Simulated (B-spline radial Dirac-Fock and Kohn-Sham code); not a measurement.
Scattering functions of Bk⁴⁺

System: berkelium as Bk⁴⁺, configuration [Rn] 5f7.

Input file task.json (cfg lists n, l and occupation; rrms is the nuclear radius in fm):

```json
{"items": [{
  "Z": 97,
  "q": 4,
  "cfg": [[1, 0, 2], [2, 0, 2], [2, 1, 6], [3, 0, 2], [3, 1, 6], [3, 2, 10], [4, 0, 2], [4, 1, 6], [4, 2, 10], [4, 3, 14], [5, 0, 2], [5, 1, 6], [5, 2, 10], [5, 3, 7], [6, 0, 2], [6, 1, 6]],
  "A": 247,
  "rrms": 5.8153,
  "do": ["scatter"],
  "s": [0.0, 0.05, 0.06, 0.08, 0.1, 0.12, 0.15, 0.19, 0.24, 0.3, 0.37, 0.46, 0.58, 0.73, 0.91, 1.14, 1.42, 1.78, 2.22, 2.78, 3.48, 4.35, 5.45],
  "pz": [0, 0.1, 0.2, 0.3, 0.4, 0.5, 0.6, 0.8, 1.0, 1.2, 1.4, 1.6, 1.8, 2.0, 2.5, 3.0, 4.0, 5.0, 7.0, 10.0, 15.0, 20.0, 30.0, 40.0, 60.0, 100.0],
  "hv_scatter": [5000, 8047.8, 17479.3, 30000, 50000, 200000, 500000, 1000000]
}]}
```

Command: `python xray_run.py task.json out`

Calculated with a radial atomic solver, using relativistic Hartree-Fock (Dirac-Fock) wave functions, averaged over the configuration. f₀ is the Fourier transform of the spherical electron density, S the Waller-Hartree incoherent function, and s = sin θ/λ. The electron scattering factor follows from the Mott-Bethe formula f_e = 0.023934 Å⁻¹·(Z − f₀)/s².

```tsv
s (Å⁻¹)	f₀	S	f_e (Å)
0	93.000	0.000	–
0.05	92.169	0.865	46.249
0.06	91.811	1.226	34.500
0.08	90.918	2.098	22.745
0.1	89.809	3.126	17.210
0.12	88.511	4.260	14.109
0.15	86.273	6.061	11.411
0.19	82.904	8.484	9.345
0.24	78.398	11.386	7.729
0.3	73.023	14.664	6.376
0.37	67.250	18.259	5.201
0.46	60.882	22.452	4.085
0.58	53.992	27.331	3.060
0.73	47.133	32.776	2.240
0.91	40.626	38.598	1.629
1.14	34.203	44.960	1.156
1.42	28.127	50.973	0.818
1.78	22.094	56.660	0.566
2.22	17.186	62.290	0.388
2.78	13.875	68.289	0.257
3.48	11.394	73.901	0.169
4.35	8.697	78.430	0.112
5.45	6.285	82.134	0.073
```

f₀ starts at the number of electrons, 93, and has fallen to half at s ≈ 0.75 Å⁻¹. The sum of ⟨r²⟩ over the electrons is 45.72 bohr². For an ion f_e diverges as s goes to zero, because of the net charge.
